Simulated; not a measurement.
Initial-state core-level shifts of neutral darmstadtium when its valence configuration changes from [Rn] 5f14 6d9 7s1. All-electron calculation, Dirac Kohn-Sham, PBE, spin-unpolarised, spherical densities, point nucleus; open shells fill j = l - 1/2 first. Program: a radial shooting solver on a logarithmic mesh with Libxc functionals. Shifts are changes of the shell-averaged eigenvalues in eV (positive: less bound).

| valence | 3s | 4d | 5p | 5d |
|---|---|---|---|---|
| 5f13 6d9 7s1 7p1 | -11.659 | -11.356 | -10.463 | -9.897 |
| 5f13 6d7 7s1 7p3 | -18.851 | -18.525 | -17.592 | -17.027 |
| 5f14 6d8 7s1 7p1 | -2.637 | -2.635 | -2.630 | -2.635 |
| 5f13 6d9 7s2 | -10.331 | -10.021 | -9.129 | -8.566 |
| 5f14 6d8.5 7s1.5 | -0.648 | -0.645 | -0.643 | -0.647 |
| 5f12 6d9 7s1 7p2 | -23.885 | -23.220 | -21.313 | -20.142 |
| 5f14 6d9 7p1 | -1.275 | -1.281 | -1.282 | -1.279 |
| 5f13.5 6d9 7s1 7p0.5 | -5.752 | -5.607 | -5.175 | -4.897 |
| 5f11.5 6d9 7s1 7p2.5 | -30.968 | -30.099 | -27.638 | -26.149 |

Cost: 10 timed runs behind this took 0.31 to 0.35 s of wall time each (median 0.33 s), on one thread (processor not recorded).
